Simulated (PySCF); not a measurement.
Correlation energy of Rn³⁺ (radon, charge +3)

[Xe] 4f14 5d10 6s2 6p3, high-spin 4S determinant. Computed with PySCF 2.14 in def2-QZVPPD with the def2 core potential (60 electrons) (8s7p5d4f1g, 91 functions), with scalar relativity through the core potential. Frozen: 5s2 5p6 5d10; 5 electrons correlated.

| level | correlation energy (mhartree) |
| --- | --- |
| CCSD | -70.22 |
| (T) | -1.58 |
| CCSD(T) | -71.80 |

Diagnostics: T1 = 0.0020, D1 = 0.0048, largest double amplitude 0.036.

Is a single reference adequate?

Yes, within this model without spin-orbit coupling: T1 lies below 0.03 and no double amplitude reaches 0.07.

Spin-orbit coupling is strong in this species, so the high-spin LS determinant is a model state.
